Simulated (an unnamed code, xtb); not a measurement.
One start, two levels: ClH5O2Si2 (intended: SMILES O[Si@H](Cl)O[SiH3]), torsions set: Cl3-Si2-O4-Si5 = 60 deg, H6-O1-Si2-Cl3 = 60 deg, Si2-O4-Si5-H8 = -60 deg.

```xyz
10

O     -2.0845     1.1698    -1.1793
Si    -1.0414     0.3108    -0.1214
Cl    -0.7019     1.4741     1.5899
O      0.4491     0.0085    -0.9300
Si     1.4513    -0.8319     0.1891
H     -1.5958     2.0053    -1.3880
H     -1.7054    -0.9472     0.2633
H      1.6539     0.0104     1.3770
H      2.7648    -1.1125    -0.4128
H      0.8100    -2.0873     0.6122
```
Charge 0, spin multiplicity 1.

With GFN2-xTB (xtb 6.7.1) the first stationary point (very flat minimum (lowest mode 17 cm⁻¹; its symmetry is not resolved)) lies 97.7 kJ/mol below the start; the intended bonds are there; point group C1.

Question: What does PBE0/def2-TZVP, restricted in the unnamed code give from the same start?

Answer: The same connectivity: the first stationary point (very flat minimum (lowest mode 13 cm⁻¹; its symmetry is not resolved)) lies 69.8 kJ/mol below the start; the intended bonds are there; point group C1.
Distances (Å): O1–Si2 1.623, O1–H6 0.959, Si2–Cl3 2.056, Si2–O4 1.615, Si2–H7 1.468, O4–Si5 1.641, Si5–H8 1.484, Si5–H9 1.482, Si5–H10 1.484; angles (°): Si2–O1–H6 119.3, O1–Si2–Cl3 110.3, O1–Si2–O4 111.6, O1–Si2–H7 106.7, Cl3–Si2–O4 107.8, Cl3–Si2–H7 109.2, O4–Si2–H7 111.3, Si2–O4–Si5 150.0, O4–Si5–H8 110.1, O4–Si5–H9 107.7, O4–Si5–H10 109.7, H8–Si5–H9 109.9, H8–Si5–H10 109.6, H9–Si5–H10 109.8.  Bonds are judged by distance (1.2 times the sum of covalent radii, 1.32 for bridging hydrogen, 1.5 where pieces are held stiffly; atoms across a flat four-ring of two O, N, S or halogen bridges, and doubly bridged s-block atoms, are not joined).
